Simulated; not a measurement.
BF, SMILES `[B]F` (charge 0, multiplicity 1).

Z-matrix (Å, degrees):
```
B
F 1 1.2649
```
Charge 0, multiplicity 1.

Frozen-core energies in cc-pVDZ from the program at a geometry from B3LYP-D3(BJ)/def2-TZVP; the HF reference has <S^2> = 0.00 and the T1 diagnostic is 0.017.

| level | energy (Ha) | difference from CCSDTQ (mHa) |
|---|---|---|
| HF | -124.10750 | 272.72 |
| MP2 | -124.35729 | 22.93 |
| CCSD | -124.37334 | 6.89 |
| CCSD(T) | -124.37928 | 0.94 |
| CCSDT | -124.37969 | 0.54 |
| CCSDT(Q) | -124.38028 | -0.05 |
| CCSDTQ | -124.38023 | 0.00 |
